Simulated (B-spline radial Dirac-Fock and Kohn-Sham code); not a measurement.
# Atomic hassium: differential elastic cross section for electrons at 30 keV

Calculated with a radial atomic solver, using relativistic (Dirac) partial waves in the static field of the Dirac-Fock atom with Furness-McCarthy exchange, without polarisation or absorption potentials.

```tsv
θ (°)	dσ/dΩ (Å²/sr)	Sherman function
0	153	0.000
1	89.4	0.000
2	33.1	0.000
3	13.5	0.000
5	3.37	0.000
7	1.22	0.000
10	0.419	0.002
15	0.123	0.006
20	0.0503	0.005
25	0.0261	-0.008
30	0.0154	-0.027
40	0.00660	-0.051
50	0.00330	0.003
60	0.00181	0.143
70	0.00107	0.297
80	0.000695	0.335
90	0.000511	0.149
100	0.000446	-0.200
110	0.000458	-0.488
120	0.000517	-0.596
130	0.000602	-0.566
140	0.000694	-0.471
150	0.000780	-0.354
160	0.000848	-0.233
170	0.000892	-0.116
180	0.000907	0.000
```

The total elastic cross section is 0.619 Å², the first transport cross section 0.0141 Å² and the second, weighted with (3/2) sin²θ, 0.0248 Å². The mean deflection is ⟨1 − cos θ⟩ = 0.0228, and 0.59 % of the collisions scatter beyond 90°.

On this grid of angles the cross section has a minimum near 100°.

Phase shifts modulo π (rad) for κ = −1 to −5: 0.896, -1.039, 0.992, 0.228, -0.324.
